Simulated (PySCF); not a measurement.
Isomers of C7H9NSi.

All values: PBE0/pcSseg-1 (PySCF) at GFN2-xTB geometries, gas phase, one conformer each.

**Question.** Rank by HOMO–LUMO gap, highest first.
A. `[CH3:1][C:2]#[C:3][SiH2:4][n:5]1[cH:6][cH:7][cH:8][cH:9]1` with C3–Si4–N5–C6 123°
B. `[cH:1]1[cH:2][c:3]([SiH:4]2[CH2:5][CH2:6]2)[cH:7][cH:8][n:9]1` with C2–C3–Si4–C5 153°
C. `N#CC1=C[SiH2][C@H]2C[C@@H]1C2`
D. `[CH:1]#[C:2][CH2:3][Si@:4]([CH3:5])([C:6]#[N:7])[CH:8]=[CH2:9]` with C2–C3–Si4–C5 -59°, C3–Si4–C8–C9 -72°
E. `[H]/N=C\C#CC1=C[SiH2][C@H]1C`
F. `C#C[Si@]1(C)C[C@H](C#N)C1`

**Answer.** F (7.58 eV), D (6.71 eV), C (6.06 eV), A (5.88 eV), B (5.53 eV), E (5.10 eV).

**Question.** Rank by the lowest IAO charge on any atom, lowest value first.
A. `C#C[Si@]1(C)C[C@H](C#N)C1`
B. `N#CC1=C[SiH2][C@H]2C[C@@H]1C2`
C. `[CH:1]#[C:2][CH2:3][Si@H:4]1[CH2:5][C@@H:6]([C:7]#[N:8])[CH2:9]1` with C2–C3–Si4–C5 82°, C3–Si4–C5–C6 122°, Si4–C5–C6–C7 -131°, C5–C6–C9–Si4 11°, C3–Si4–C9–C6 -124°
D. `[cH:1]1[cH:2][cH:3][c:4]([C@@H:5]2[CH2:6][SiH2:7]2)[n:8][cH:9]1` with C3–C4–C5–C6 -151°
E. `[CH3:1][C:2]#[C:3][SiH2:4][n:5]1[cH:6][cH:7][cH:8][cH:9]1` with C3–Si4–N5–C6 123°

**Answer.** A (-0.718 e), C (-0.556 e), D (-0.514 e), E (-0.441 e), B (-0.405 e).

**Question.** Rank by the highest IAO charge on any atom, lowest value first.
A. `[SiH2]1C=C(C#N)[C@H]2C[C@@H]1C2`
B. `[H]/N=C\C#CC1=C[SiH2][C@H]1C`
C. `[cH:1]1[cH:2][cH:3][c:4]([C@@H:5]2[CH2:6][SiH2:7]2)[n:8][cH:9]1` with C3–C4–C5–C6 -151°
D. `[CH:1]#[C:2][CH2:3][Si@H:4]1[CH2:5][C@@H:6]([C:7]#[N:8])[CH2:9]1` with C2–C3–Si4–C5 82°, C3–Si4–C5–C6 122°, Si4–C5–C6–C7 -131°, C5–C6–C9–Si4 11°, C3–Si4–C9–C6 -124°
E. `[cH:1]1[cH:2][c:3]([SiH:4]2[CH2:5][CH2:6]2)[cH:7][cH:8][n:9]1` with C2–C3–Si4–C5 153°
F. `C#C[Si@]1(C)C[C@H](C#N)C1`

**Answer.** C (+0.642 e), B (+0.736 e), A (+0.752 e), E (+0.779 e), D (+0.926 e), F (+1.063 e).

All values together:

```json
{"SMILES": "[H]/N=C\\C#CC1=C[SiH2][C@H]1C", "μ (D)": "2.94", "HOMO (eV)": "-7.21", "LUMO (eV)": "-2.11", "lowest IAO charge (e)": "-0.415 (C)", "highest IAO charge (e)": "+0.736 (Si)", "lowest Hirshfeld charge (e)": "-0.214 (N)", "highest Hirshfeld charge (e)": "+0.347 (Si)"}
{"SMILES": "N#CC1=C[SiH2][C@H]2C[C@@H]1C2", "μ (D)": "4.31", "HOMO (eV)": "-7.83", "LUMO (eV)": "-1.77", "lowest IAO charge (e)": "-0.405 (C)", "highest IAO charge (e)": "+0.752 (Si)", "lowest Hirshfeld charge (e)": "-0.220 (N)", "highest Hirshfeld charge (e)": "+0.346 (Si)"}
{"SMILES": "c1cc([SiH]2CC2)ccn1", "μ (D)": "1.98", "HOMO (eV)": "-6.82", "LUMO (eV)": "-1.29", "lowest IAO charge (e)": "-0.522 (C)", "highest IAO charge (e)": "+0.779 (Si)", "lowest Hirshfeld charge (e)": "-0.168 (C)", "highest Hirshfeld charge (e)": "+0.324 (Si)"}
{"SMILES": "C#CC[Si@H]1C[C@@H](C#N)C1", "μ (D)": "3.91", "HOMO (eV)": "-7.70", "LUMO (eV)": "-0.08", "lowest IAO charge (e)": "-0.556 (C)", "highest IAO charge (e)": "+0.926 (Si)", "lowest Hirshfeld charge (e)": "-0.239 (N)", "highest Hirshfeld charge (e)": "+0.399 (Si)"}
{"SMILES": "c1ccc([C@@H]2C[SiH2]2)nc1", "μ (D)": "1.24", "HOMO (eV)": "-6.32", "LUMO (eV)": "-0.71", "lowest IAO charge (e)": "-0.514 (C)", "highest IAO charge (e)": "+0.642 (Si)", "lowest Hirshfeld charge (e)": "-0.165 (C)", "highest Hirshfeld charge (e)": "+0.303 (Si)"}
{"SMILES": "CC#C[SiH2]n1cccc1", "μ (D)": "2.68", "HOMO (eV)": "-6.07", "LUMO (eV)": "-0.20", "lowest IAO charge (e)": "-0.441 (C)", "highest IAO charge (e)": "+0.919 (Si)", "lowest Hirshfeld charge (e)": "-0.189 (C)", "highest Hirshfeld charge (e)": "+0.411 (Si)"}
{"SMILES": "C#C[Si@]1(C)C[C@H](C#N)C1", "μ (D)": "4.79", "HOMO (eV)": "-8.11", "LUMO (eV)": "-0.53", "lowest IAO charge (e)": "-0.718 (C)", "highest IAO charge (e)": "+1.063 (Si)", "lowest Hirshfeld charge (e)": "-0.239 (N)", "highest Hirshfeld charge (e)": "+0.431 (Si)"}
{"SMILES": "C#CC[Si@](C)(C#N)C=C", "μ (D)": "3.81", "HOMO (eV)": "-7.76", "LUMO (eV)": "-1.05", "lowest IAO charge (e)": "-0.714 (C)", "highest IAO charge (e)": "+1.061 (Si)", "lowest Hirshfeld charge (e)": "-0.205 (C/N)", "highest Hirshfeld charge (e)": "+0.445 (Si)"}
```

Conformers: `[cH:1]1[cH:2][c:3]([SiH:4]2[CH2:5][CH2:6]2)[cH:7][cH:8][n:9]1` with C2–C3–Si4–C5 153°; `[CH:1]#[C:2][CH2:3][Si@H:4]1[CH2:5][C@@H:6]([C:7]#[N:8])[CH2:9]1` with C2–C3–Si4–C5 82°, C3–Si4–C5–C6 122°, Si4–C5–C6–C7 -131°, C5–C6–C9–Si4 11°, C3–Si4–C9–C6 -124°; `[cH:1]1[cH:2][cH:3][c:4]([C@@H:5]2[CH2:6][SiH2:7]2)[n:8][cH:9]1` with C3–C4–C5–C6 -151°; `[CH3:1][C:2]#[C:3][SiH2:4][n:5]1[cH:6][cH:7][cH:8][cH:9]1` with C3–Si4–N5–C6 123°; `[CH:1]#[C:2][CH2:3][Si@:4]([CH3:5])([C:6]#[N:7])[CH:8]=[CH2:9]` with C2–C3–Si4–C5 -59°, C3–Si4–C8–C9 -72°.

Cost: 8 timed runs behind this (PBE0/pcSseg-1 NMR shielding; inputs of 18 atoms) took 48 s to 2.1 min of wall time each (median 72 s), on one thread of various Arm Neoverse and Intel Xeon processors. The hosts were shared with other jobs, which can slow a run.
